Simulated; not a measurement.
Reaction (ligand exchange at the Si–O bond): `C#CO[SiH2]F` + `CN[SiH3]` → `CN([SiH3])[SiH2]F` + `C#CO`

Isolated molecules relaxed with PBE0-D4/def2-TZVP; ΔE leaves out vibrations. CCSD(T)/CBS is the MP2 limit (def2-TZVPP, def2-QZVPP) plus CCSD(T) − MP2 in def2-TZVPP, frozen cores. This one scheme is used for every species. DFT in def2-TZVPP. Each species was taken in one conformer, which may not be the lowest.

```json
{"species": "`C#CO[SiH2]F`", "PBE energy (Eh)": "-542.27703"}
{"species": "`CN[SiH3]`", "PBE energy (Eh)": "-386.32819"}
{"species": "`CN([SiH3])[SiH2]F`", "PBE energy (Eh)": "-776.16708"}
{"species": "`C#CO`", "PBE energy (Eh)": "-152.42926"}
```

(1) Work out ΔE.

Largest T1 diagnostic among the species: 0.013.

## Answers

(1) ΔE = (-776.16708) + (-152.42926) − (-542.27703) − (-386.32819) = 0.00888 Eh = +23.3 kJ/mol. CCSD(T)/CBS gives +24.2 kJ/mol.

In def2-TZVPP, CCSD(T) changes the Hartree–Fock value by −18.5 kJ/mol (the triples alone add −2.8 kJ/mol) and MP2 changes it by −18.1 kJ/mol. The D4 term adds −7.8 kJ/mol with B3LYP and −4.3 kJ/mol with PBE0; it sums over pairs of atoms, weighted by their polarisabilities, and B3LYP, whose exchange is more repulsive, gets the larger term.

B3LYP here is the variant with VWN-RPA as its local correlation; programs differ in this.

Wall-clock times of runs on species here (5 to 13 atoms): PBE0-D4/def2-TZVPP single point (4 runs), 0.45 to 11 s each; PBE0-D4/def2-TZVP vibrational analysis (3 runs), 10 s to 4.3 min each. They ran on 2 to 4 threads of various Arm Neoverse and Intel Xeon processors (where recorded). Some hosts were shared, and the program was a development build.
